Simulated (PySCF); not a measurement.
The numbers below are computed, except where a source is named.
# CH9GeOSi2

The system: CH9GeOSi2, a small molecule (built as: C site whose three back bonds go to SiH3, OSiH3, GeH3); neutral, doublet. The structure, one conformer, was relaxed in the gas phase by PBE0-D3(BJ)/def2-SVP. No frequency run checks that it is a minimum.

SMILES: [SiH3]O[C]([SiH3])[GeH3]

```xyz
14

C    -0.262    0.280    0.184
Si   -1.297    1.736    0.733
O     1.046    0.591   -0.018
Si    2.280   -0.293   -0.752
Ge   -0.922   -1.544   -0.006
H    -0.782    2.314    2.015
H    -1.274    2.824   -0.296
H    -2.703    1.274    0.932
H     2.016   -0.430   -2.213
H     2.373   -1.646   -0.127
H     3.517    0.491   -0.507
H    -2.455   -1.489   -0.074
H    -0.494   -2.443    1.175
H    -0.358   -2.171   -1.301
```
(Å; atoms numbered from 1)

EPR values by unrestricted B3LYP, IGLO-III on C O Si, def2-TZVP-core on Ge, pcH-1 on H (-core: s and p functions uncontracted, three tight s functions added).

(1) Predict g and the largest hyperfine couplings. Where does the spin sit?

(2) How do the isotropic couplings move with BHandHLYP?

Results:

(1) g = 2.0013, 2.0020, 2.0036. The spin sits on C1 (83 %, bonded to 1 Ge + 1 O + 1 Si) by Mulliken populations.
```json
{"atom": "C1", "isotope": "13C", "isotropic (MHz)": "75.0", "dipolar, principal values (MHz)": "-66.8, -63.7, 130.5"}
{"atom": "H13", "isotope": "1H", "isotropic (MHz)": "73.3", "dipolar, principal values (MHz)": "-2.4, -2.0, 4.4"}
{"atom": "O3", "isotope": "17O", "isotropic (MHz)": "-15.0", "dipolar, principal values (MHz)": "-51.2, 25.1, 26.1"}
{"atom": "H6", "isotope": "1H", "isotropic (MHz)": "54.2", "dipolar, principal values (MHz)": "-2.8, -2.0, 4.8"}
{"atom": "H7", "isotope": "1H", "isotropic (MHz)": "53.2", "dipolar, principal values (MHz)": "-2.9, -2.1, 4.9"}
{"atom": "Si2", "isotope": "29Si", "isotropic (MHz)": "42.5", "dipolar, principal values (MHz)": "-1.5, -0.9, 2.4"}
```

(2) C1 75.0 to 103.9 MHz, H13 73.3 to 69.8 MHz, O3 -15.0 to -23.8 MHz, H6 54.2 to 51.1 MHz.

Hyperfine couplings lack scalar relativity, which matters from Cu on.

Time and hardware: of two timed runs behind this (inputs of 14 atoms), the shorter needed 2.1 min of wall time and the longer 2.4 min, on one thread of Intel Xeon 6975P-C. The hosts were shared with other jobs, which can slow a run.
